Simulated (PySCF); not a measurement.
Job file and geometry (Å, from GFN2-xTB) of an NMR shielding run on SMILES [CH3][GeH]([CH2]C)[CH3], C4H12Ge, PySCF, GIAO PBE0/pcSseg-1 NMR shielding, non-relativistic, gas phase; density fitting, a coarse starting grid and PySCF grid level 2 are the driver's defaults:

```
$ OMP_NUM_THREADS=1 python probes_run.py task.json out

{"job": {"kind": "nmr", "xc": "PBE0", "basis": "pcSseg-1"}, "charge": 0, "multiplicity": 1}
C      1.661870     1.237547    -0.003226
C      1.007440     0.592959     1.210449
Ge    -0.589075    -0.504196     0.736102
C     -0.089860    -1.995537    -0.465998
C     -1.991748     0.612755    -0.102963
H      2.529021     1.828894     0.288224
H      1.991459     0.477660    -0.709432
H      0.959703     1.894165    -0.513769
H      0.708415     1.366986     1.918468
H      1.732611    -0.039956     1.723724
H     -1.154403    -1.094867     2.017235
H      0.268762    -1.613279    -1.418008
H     -0.944510    -2.636325    -0.662283
H      0.695818    -2.604502    -0.027957
H     -1.642337     1.014564    -1.050373
H     -2.262980     1.446162     0.538850
H     -2.887183     0.029001    -0.295672
```

Question: What does the program print?

Answer: 
```
coarse grid: 57800 points
cycle   1  E = -2235.8599729803  dE = -6.303e-01  |g| = 9.614e-01  |ddm| = 3.490e+00
cycle   2  E = -2235.8183365432  dE =  4.164e-02  |g| = 1.018e+00  |ddm| = 1.062e+00
cycle   3  E = -2235.9587541391  dE = -1.404e-01  |g| = 7.795e-02  |ddm| = 6.558e-01
cycle   4  E = -2235.9598467524  dE = -1.093e-03  |g| = 1.606e-02  |ddm| = 7.802e-02
cycle   5  E = -2235.9599143547  dE = -6.760e-05  |g| = 5.065e-03  |ddm| = 1.974e-02
cycle   6  E = -2235.9599209259  dE = -6.571e-06  |g| = 9.637e-04  |ddm| = 5.222e-03
final grid: 122336 points
cycle   7  E = -2235.9598831041  dE = -9.403e-08  |g| = 1.065e-03  |ddm| = 3.235e-03
cycle   8  E = -2235.9598829359  dE =  1.683e-07  |g| = 1.371e-03  |ddm| = 2.265e-03
cycle   9  E = -2235.9598834156  dE = -4.797e-07  |g| = 9.130e-05  |ddm| = 1.207e-03
cycle  10  E = -2235.9598834178  dE = -2.159e-09  |g| = 1.328e-05  |ddm| = 1.096e-04
cycle  11  E = -2235.9598834178  dE = -3.365e-11  |g| = 4.725e-06  |ddm| = 1.344e-05
converged SCF energy = -2235.9598834178

GIAO shielding tensors (ppm)
atom      isotropic    diamagn.    paramagn.     s11        s22        s33       span
  0 C      176.176     248.178     -72.003    169.568    171.707    187.252     17.684
  1 C      175.037     250.486     -75.448    172.825    173.570    178.717      5.892
  2 Ge    1395.089    2755.895   -1360.806   1309.032   1438.057   1438.178    129.146
  3 C      192.521     251.231     -58.711    184.752    192.225    200.585     15.833
  4 C      192.532     251.205     -58.673    184.774    192.227    200.594     15.820
  5 H       30.281      28.703       1.578     24.919     27.229     38.696     13.777
  6 H       30.721      31.766      -1.045     25.275     30.502     36.386     11.111
  7 H       30.721      31.738      -1.017     25.275     30.500     36.388     11.113
  8 H       30.839      31.445      -0.607     25.795     28.821     37.900     12.105
  9 H       30.839      31.474      -0.635     25.796     28.821     37.900     12.104
 10 H       27.400      30.168      -2.768     21.421     21.625     39.154     17.733
 11 H       31.414      32.024      -0.610     26.282     29.440     38.520     12.239
 12 H       31.515      29.888       1.627     26.097     28.410     40.038     13.941
 13 H       31.643      30.457       1.185     26.217     28.372     40.340     14.123
 14 H       31.412      31.999      -0.588     26.271     29.445     38.520     12.249
 15 H       31.642      30.390       1.252     26.217     28.363     40.345     14.128
 16 H       31.514      29.863       1.651     26.094     28.414     40.033     13.939
```

Relativistic effects, spin–orbit coupling among them, are left out; they matter for Ge and for the light atoms bonded to it.

Size and cost of the density-fitted run: 169 basis functions, 27 s wall time on 1 thread of an Intel Xeon Platinum 8488C, shared host; peak memory 0.8 GiB.
